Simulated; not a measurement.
Reactions of `BB[SiH](O)C=N`.

Program: an electronic-structure code. Geometries: PBE0-D4/def2-TZVP. ΔE: electronic, gas phase. CCSD(T)/CBS is the MP2 limit (def2-TZVPP, def2-QZVPP) plus CCSD(T) − MP2 in def2-TZVPP, frozen cores. This one scheme is used for every species. Functionals use def2-TZVPP. B3LYP here is the variant with VWN-RPA as its local correlation; programs differ in this. For Br outer-core shells are correlated without core-valence functions, which leaves a few kJ/mol of doubt a bond. Scalar relativity is left out up to krypton. Each species was taken in one conformer, which may not be the lowest. Close contacts that the SMILES don't draw, and that count in the energies: H···B 1.34 Å in `BB[SiH2]O`.

```csv
reaction,B2PLYP (eV),ωB97X-V (eV),MP2/CBS(def2) (eV),B3LYP-D4 (eV)
`BB[SiH](O)C=N` + CH₃OH → `COC=N` + `BB[SiH2]O`,-0.20,-0.20,-0.41,-0.10
`BB[SiH](O)C=N` + CH₃NH₂ → `BB[SiH2]O` + `CNC=N`,-0.20,-0.19,-0.46,-0.13
`BB[SiH](O)C=N` + HBr → `N=CBr` + `BB[SiH2]O`,0.33,0.39,0.08,0.43
`BB[SiH](O)C=N` + `CCCl` → `BBCCCl` + `N=C[SiH2]O`,-0.02,-0.02,-0.07,0.03
```

(1) Give the CCSD(T)/CBS values in the same order. (Best estimate.)

Largest T1 diagnostic: 0.014, for `BB[SiH](O)C=N`.

## Answers

(1) The program gave: -0.24, -0.25, 0.27, -0.02 eV.

Wall times of runs on species here (2 to 13 atoms): PBE0-D4/def2-TZVPP single point (11 runs), 0.5 to 3.9 s each on 2 to 4 threads; PBE0-D4/def2-TZVP vibrational analysis (9 runs), 3.5 s to 2 min each on 2 threads. They ran on various AMD EPYC and Arm Neoverse processors (where recorded). Some hosts were shared, so the times are rough. The program was a development build.
